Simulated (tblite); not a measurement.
Compound: C7H8ClO2P.
SMILES with atom numbers: `[CH3:1][P@@:2](=[O:3])([OH:4])[c:5]1[cH:6][cH:7][c:8]([Cl:9])[cH:10][cH:11]1` (hydrogens: H12, H13, H14 on C1; H15 on O4; H16 on C6; H17 on C7; H18 on C10; H19 on C11)

Structure optimised with GFN2-xTB, isolated species.

Some entries are withheld. Bonds in one row agree within 0.01 Å.

```csv
coordinate,value
C1–P2,?
P2=O3,1.467 Å
P2–O4,?
P2–C5,1.819 Å
"C5–C6, C5–C11",1.386 Å
"C6–C7, C10–C11",?
"C7–C8, C8–C10",1.387 Å
C8–Cl9,1.727 Å
"C1–H12, C1–H13, C1–H14",1.086 Å
O4–H15,0.959 Å
"C6–H16, C11–H19",1.080 Å
"C7–H17, C10–H18",1.079 Å
C1–P2–O3,116.2°
C1–P2–O4,102.2°
C1–P2–C5,106.4°
O3–P2–O4,?
O3–P2–C5,?
O4–P2–C5,104.4°
P2–C5–C6,?
P2–C5–C11,?
C6–C5–C11,120.2°
C5–C6–C7,120.2°
C6–C7–C8,119.1°
C7–C8–Cl9,119.5°
C7–C8–C10,121.1°
```

Task: Estimate the withheld lengths and angles.

Result: 
- C1–P2 = 1.828 Å, drawn single (sp3 carbon bound to phosphorus to phosphoryl phosphorus); equal to the sum of covalent radii, 1.83 Å.
- P2–O4 = 1.618 Å, drawn single (phosphoryl phosphorus to hydroxyl oxygen); 0.11 Å below the sum of covalent radii, 1.73 Å.
- C6–C7, C10–C11 = 1.382 Å, aromatic (both ends aromatic CH carbon); 0.08 Å below the sum of covalent radii, 1.46 Å.
- O3–P2–O4 = 111.8°, at the phosphoryl phosphorus; the outer atoms are 2.555 Å apart.
- O3–P2–C5 = 114.6°, at the phosphoryl phosphorus; the outer atoms are 2.773 Å apart.
- P2–C5–C6 = 118.6°, at the substituted aromatic carbon; the outer atoms are 2.764 Å apart.
- P2–C5–C11 = 121.2°, at the substituted aromatic carbon; the outer atoms are 2.802 Å apart.

Radii are Cordero's, carbon taken as 0.76, 0.73 or 0.69 Å for four, three, and two or fewer neighbours.

Its GFN2-xTB frequencies are all real (lowest 34 cm⁻¹). The numbers are those of one conformer (C1–P2–O4–H -138°, C1–P2–C5–C6 115°).

All values are computed, not measured.
